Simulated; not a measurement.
Born–Oppenheimer molecular dynamics of BCl$_{2}$H$_{4}$NO (9 atoms, charge 0, multiplicity 1). It starts at the highest image of a converged band, a first-order saddle point between two minima.

Method: RKS PBE-D4/def2-SVP.

```
ensemble                      : NVE (velocity Verlet)
time step                     : 0.5 fs
steps asked                   : 200
starting velocities drawn for : 100 K
seed                          : 7965
```

First frame:

```xyz
9
Properties=species:S:1:pos:R:3
B -0.093 0.272 0.246
N -0.060 0.056 1.783
H -0.740 -0.626 2.138
H 0.868 -0.148 2.172
Cl 1.502 0.062 -0.593
Cl -1.546 -0.532 -0.551
O -0.425 1.833 0.425
H -1.329 2.003 0.087
H -0.435 1.398 1.501
```

Q: What does the run give?

A: All steps were run.

```yaml
steps_done: 200
time_covered: 100 fs
mean_temperature_over_the_second_half: 658 K
spread_of_the_potential_energy_over_the_second_half: 14.2 meV per atom
mean_potential_energy_of_the_second_half_above_the_start: -56.2 meV per atom
```

The conserved energy stayed within 0.21 meV per atom of its start (net change -0.096 meV per atom), so the integration is sound. The kinetic energy rose, since the run started high on the potential surface and went downhill. A run of 0.1 ps of so small a system gives no equilibrium averages. The orbitals stay closed-shell, which can raise the energy where a bond breaks towards radicals; this wasn't checked here.

Q: What happens to the structure?

A: Between its relaxed ends the band would form B1–O7, N2–H9 and break O7–H9. These pairs go: B1–O7 1.61 → 1.54 Å, N2–H9 1.42 → 1.07 Å, O7–H9 1.16 → 1.96 Å. In the last frame they stand as after the step (other bonds may differ from the relaxed reactants and products). It ends as one piece, BCl2H4NO. Pairs count as bonded within 1.25 times the sum of covalent radii (0.12 Å more for H–H). The details hang on the random start.

Q: How do temperature and energy run in time?

A: 
```tsv
time (fs)	T (K)	potential energy less start (eV)	conserved less start (meV/atom)
0	100	0.000	0.00
5	69	0.028	0.02
10	146	-0.041	0.03
15	513	-0.374	0.00
20	805	-0.638	-0.02
25	841	-0.672	-0.11
30	826	-0.658	-0.04
35	727	-0.568	-0.05
40	594	-0.447	-0.01
45	393	-0.265	0.05
50	536	-0.395	-0.05
55	286	-0.167	0.08
60	659	-0.506	-0.08
65	698	-0.541	-0.02
70	672	-0.519	-0.08
75	645	-0.494	-0.06
80	708	-0.552	-0.15
85	839	-0.670	-0.15
90	867	-0.695	-0.14
95	795	-0.630	-0.15
100	532	-0.392	-0.10
```

Time of the run: 5.6 min on 2 threads of Arm Neoverse V1, on a shared host, peak memory 0.14 GiB.
